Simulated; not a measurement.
Values are calculated unless marked as measured or tabulated.
Neutral oganesson, 118 electrons, occupied as [Rn] 5f14 6d10 7s2 7p6 (a chosen configuration; the ground configuration is not known). Code: a radial shooting solver on a logarithmic mesh with Libxc functionals. Model: scalar-relativistic Kohn-Sham, revPBE, spin-polarised, spherical densities, point nucleus.

Normalised radial functions P(r) = r R(r), r in bohr:

```
   r/bohr * 6d (the largest magnitude, 0.939, reaches the edge; | marks zero)
 0.001286                             *
 0.002062                             *
 0.003305                             *
 0.005299                             *
 0.008564                             *
  0.01373                             |*
  0.02201                             | *
  0.03529                             |    *
  0.05657                             |       *
   0.0907                             |    *
   0.1454                     *       |
    0.235                      *      |
   0.3767                             |             *
    0.604                             |  *
   0.9683  *                          |
    1.552      *                      |
    2.489                       *     |
     3.99                            *|
    6.448                             *
```

6d: eigenvalue -35.898 eV, 3 radial nodes at r = 0.110, 0.278, 0.634 bohr, <r> = 1.30 bohr, 90 % of the charge inside 1.89 bohr.

Run time: the run behind this took 0.56 s on one thread (processor not recorded).
